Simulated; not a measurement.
**A geometry optimisation of C3H9MgNO with PBE0-D4/def2-SVP**

The starting geometry of this gas-phase singlet was optimised with GFN2-xTB.

```yaml
atoms:
  - { symbol: C, position_ang: [0.0143, -1.0276, 0.7201] }
  - { symbol: C, position_ang: [0.0943, 0.2430, 1.5783] }
  - { symbol: C, position_ang: [1.2792, -1.2276, -0.1027] }
  - { symbol: Mg, position_ang: [-0.0299, 1.7790, -0.8509] }
  - { symbol: N, position_ang: [-1.4245, 1.3566, -2.0755] }
  - { symbol: O, position_ang: [0.1748, 1.3946, 0.8316] }
  - { symbol: H, position_ang: [-0.1465, -1.8878, 1.3734] }
  - { symbol: H, position_ang: [-0.8438, -0.9191, 0.0462] }
  - { symbol: H, position_ang: [-0.7938, 0.2819, 2.2319] }
  - { symbol: H, position_ang: [0.9894, 0.1786, 2.2205] }
  - { symbol: H, position_ang: [1.1803, -2.0880, -0.7609] }
  - { symbol: H, position_ang: [2.1366, -1.3813, 0.5511] }
  - { symbol: H, position_ang: [1.4595, -0.3375, -0.7195] }
  - { symbol: H, position_ang: [-1.7812, 2.1689, -2.5685] }
  - { symbol: H, position_ang: [-2.2176, 0.9781, -1.5668] }
```

Problem. Predict what it relaxes into with PBE0-D4/def2-SVP.

Solution. It keeps its bonds.

The energy falls by 0.78 eV over 20 steps:

| step | E − E(last) (eV) |
| --- | --- |
| 1 | 0.781 |
| 3 | 0.343 |
| 5 | 0.190 |
| 7 | 0.113 |
| 9 | 0.037 |
| 12 | 0.008 |
| 14 | 0.002 |
| 16 | 0.001 |
| 18 | 0.000 |
| 20 | 0.000 |

Final geometry (Å):

```yaml
atoms:
  - { symbol: C, position_ang: [0.4071, -1.3796, 1.2229] }
  - { symbol: C, position_ang: [0.1045, 0.0807, 1.5431] }
  - { symbol: C, position_ang: [1.4105, -1.5632, 0.0965] }
  - { symbol: Mg, position_ang: [-1.1252, 1.5822, -0.9377] }
  - { symbol: N, position_ang: [-1.8477, 2.4554, -2.4451] }
  - { symbol: O, position_ang: [-0.4395, 0.7635, 0.4823] }
  - { symbol: H, position_ang: [0.7801, -1.8659, 2.1418] }
  - { symbol: H, position_ang: [-0.5412, -1.8858, 0.9676] }
  - { symbol: H, position_ang: [-0.5752, 0.1103, 2.4207] }
  - { symbol: H, position_ang: [1.0485, 0.5654, 1.8768] }
  - { symbol: H, position_ang: [1.6084, -2.6273, -0.1048] }
  - { symbol: H, position_ang: [2.3736, -1.0844, 0.3396] }
  - { symbol: H, position_ang: [1.0463, -1.1117, -0.8395] }
  - { symbol: H, position_ang: [-1.4079, 3.1963, -2.9829] }
  - { symbol: H, position_ang: [-2.7512, 2.2758, -2.8730] }
```

No frequencies were run, so the end isn't proven a minimum. Run with an electronic-structure code, 86 s on 2 threads of Arm Neoverse V1, on a shared host.
